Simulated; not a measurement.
Series CrX3L3: binding per atom (eV) at several levels, gas phase, relaxed structures. Binding counts from free atoms in the multiplicity of their measured ground term, without zero-point energy. Names give formal oxidation states. The structures are stationary points that may keep the symmetry of their start.

```json
{"species": "fac-CrBr3(PH3)3 (CrP3H9Br3)", "state": "quartet", "geometry": "PBE0-D4/def2-SVP", "PBE-D4/def2-SVP": "2.74", "PBE-D4/def2-TZVP": "2.75", "r2SCAN-D4/def2-TZVP": "2.71", "B3LYP-D4/def2-TZVP": "2.72", "PBE0-D4/def2-SVP": "2.65", "PBE0-D4/def2-TZVP": "2.67"}
{"species": "fac-CrCl3(PH3)3 (CrP3H9Cl3)", "state": "quartet", "geometry": "PBE-D4/def2-SVP", "PBE-D4/def2-SVP": "2.82", "PBE-D4/def2-TZVP": "2.83", "r2SCAN-D4/def2-TZVP": "2.79", "B3LYP-D4/def2-TZVP": "2.80", "PBE0-D4/def2-SVP": "2.73", "PBE0-D4/def2-TZVP": "2.74"}
```

Q: Estimate the rows for fac-CrBr3(py)3 (C15H15Br3CrN3) (quartet, PBE-D4/def2-SVP geometry).

A: 
```json
{"species": "fac-CrBr3(py)3 (C15H15Br3CrN3)", "state": "quartet", "geometry": "PBE-D4/def2-SVP", "PBE-D4/def2-SVP": "4.98", "PBE-D4/def2-TZVP": "4.90", "r2SCAN-D4/def2-TZVP": "4.73", "B3LYP-D4/def2-TZVP": "4.71", "PBE0-D4/def2-SVP": "4.84", "PBE0-D4/def2-TZVP": "4.77"}
```

Run times: 31 timed runs behind this (inputs of 16 to 37 atoms) took 7.5 s to 2 min of wall time each (median 33 s), on 2 to 4 threads of various AMD EPYC, Arm Neoverse and Intel Xeon processors, plus one NVIDIA H100 GPU for 10 of the runs. The hosts and some GPUs were shared, so the times are rough. The program was a development build.
